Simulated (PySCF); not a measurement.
Several molecules and their computed UV-vis stick spectra, shuffled. The calculation used TDDFT CAM-B3LYP/def2-SVPD, vertical, gas phase, core orbitals frozen in the response (PySCF). Geometries: PBE0-D3(BJ)/def2-SVP; one conformer of each isolated species. Triplets are in the Tamm–Dancoff approximation.

A. `O=Cc1ccccc1S`
B. `[SiH3]C1=CC=CO1`
C. `N#CC=C1CCC1`
D. `C=NCCS`
E. `B(F)([SiH2]N(C)C)F`

Lowest singlet levels (six at most, fewer where fewer were computed) with oscillator strengths:

1. 5.01 eV (f 0.011); 5.70 eV (f 0.010); 6.46 eV (f 0.027); 6.77 eV (f 0.044); 6.80 eV (f 0.014); 7.14 eV (f 0.001); T1 4.63 eV
2. 5.94 eV (f 0.430); 6.50 eV (f 0.000); 6.68 eV (f 0.000); 6.99 eV (f 0.001); 7.22 eV (f 0.000); 7.59 eV (f 0.000)
3. 3.93 eV (f 0.092); 3.95 eV (f 0.000); 5.01 eV (f 0.027); 5.67 eV (f 0.508); 5.82 eV (f 0.000); 6.07 eV (f 0.024)
4. 5.91 eV (f 0.321); 6.47 eV (f 0.001); 6.82 eV (f 0.003); 7.12 eV (f 0.000); 7.21 eV (f 0.016); 7.40 eV (f 0.009); T1 3.85 eV
5. 4.95 eV (f 0.002); 5.65 eV (f 0.002); 6.09 eV (f 0.036); 6.38 eV (f 0.013); 7.19 eV (f 0.027); 7.47 eV (f 0.058); T1 4.14 eV

Question: Which spectrum belongs to which structure?

Answer: 1 = E, 2 = C, 3 = A, 4 = B, 5 = D.
- A: S1 at 3.93 eV, HOMO→LUMO (96%); Löwdin shares by element: HOMO sulfur 44%, carbon 33% or more (atoms not listed hold the other 24%); LUMO carbon 44% or more, oxygen 19% (atoms not listed hold the other 37%); HOMO -7.77 and LUMO -1.13 eV; point group Cs, 2 of its 6 listed states under f = 0.0005.
- B: S1 at 5.91 eV, HOMO→LUMO (97%); Löwdin shares by element: HOMO carbon 81% (atoms not listed hold the other 19%); LUMO carbon 50% or more, oxygen 15% (atoms not listed hold the other 35%); HOMO -8.06 and LUMO 0.73 eV; point group Cs, 1 of its 6 listed states under f = 0.0005.
- C: S1 at 5.94 eV, HOMO→LUMO (94%); Löwdin shares by element: HOMO carbon 62% or more, nitrogen 18% (atoms not listed hold the other 20%); LUMO carbon 59% or more, nitrogen 13% (atoms not listed hold the other 28%); HOMO -8.87 and LUMO -0.26 eV; point group Cs, 4 of its 6 listed states under f = 0.0005.
- D: S1 at 4.95 eV, HOMO-1→LUMO (91%); Löwdin shares by element: HOMO sulfur 75%, carbon 10% or more, hydrogen 6% or more; LUMO carbon 33% or more, nitrogen 30%, hydrogen 16% or more (atoms not listed hold the other 21%); HOMO -8.23 and LUMO 0.46 eV.
- E: S1 at 5.01 eV, HOMO→LUMO (98%); Löwdin shares by element: HOMO nitrogen 53%, carbon 17%, silicon 8% (atoms not listed hold the other 22%); LUMO boron 37%, fluorine 26%, silicon 24%; HOMO -7.87 and LUMO 0.11 eV.
B and C have S1 within 0.03 eV of each other; their strongest listed levels stand at 5.91 eV (f 0.321) and 5.94 eV (f 0.430).
D and E have S1 within 0.06 eV of each other; their strongest listed levels stand at 7.47 eV (f 0.058) and 6.77 eV (f 0.044).

Timing: 5 timed runs behind this (TDDFT CAM-B3LYP/def2-SVPD; inputs of 12 to 15 atoms) took 29 s to 2.6 min of wall time each (median 52 s), on one thread of Arm Neoverse N1 (where recorded). Some hosts were shared with other jobs.
